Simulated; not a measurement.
Ac5+, configuration [Hg] 6p4 (the NIST ground configuration). All-electron calculation, Dirac Kohn-Sham, PBE, spin-unpolarised, spherical densities, finite nucleus; open shells fill j = l - 1/2 first; Fermi nuclear charge, rms radius 5.6697 fm. Program: a radial shooting solver on a logarithmic mesh with Libxc functionals. Some entries of the table are withheld. Estimate them.

orbital  occ.  eigenvalue (hartree)  r(max) (bohr)  <r^2> (bohr^2)
1s1/2       2             -3925.061       0.008617       0.0002874
2s1/2       2             -725.3654        0.05105        0.004257
2p1/2       2             -699.3178        0.03672        0.002951
2p3/2       4             -579.9009        0.04527        0.004120
3s1/2       2             -182.1998         0.1439         0.02752
3p1/2       2             -170.2426         0.1334         0.02479
3p3/2       4             -142.9759         0.1504         0.03097
3d3/2       4             -123.5969         0.1160         0.02335
3d5/2       6             -117.9705         0.1206         0.02500
4s1/2       2             -46.60683         0.3210          0.1288
4p1/2       2             -41.25171            (1)          0.1290
4p3/2       4             -34.26655            (2)          0.1575
4d3/2       4             -25.61329         0.3393          0.1586
4d5/2       6             -24.31786         0.3491          0.1679
4f5/2       6             -12.97970            (3)          0.1664
4f7/2       8             -12.65334            (4)          0.1712
5s1/2       2             -11.38092         0.6751          0.5710
5p1/2       2              -9.36071         0.6976          0.6272
5p3/2       4              -7.79043         0.7695          0.7670
5d3/2       4              -4.83010         0.8427           1.004
5d5/2       6              -4.60096         0.8670           1.065
6s1/2       2              -3.15993          1.446           2.674
6p1/2       2                   (5)          1.573           3.238
6p3/2       2                   (6)          1.738           3.923

Answer. 
(1) 4p1/2 r(max) (bohr): 0.3172
(2) 4p3/2 r(max) (bohr): 0.3507
(3) 4f5/2 r(max) (bohr): 0.2999
(4) 4f7/2 r(max) (bohr): 0.3043
(5) 6p1/2 eigenvalue (hartree): -2.56137
(6) 6p3/2 eigenvalue (hartree): -2.26690

Cost: the run behind this needed 0.19 s (wall time) on one thread (processor not recorded).
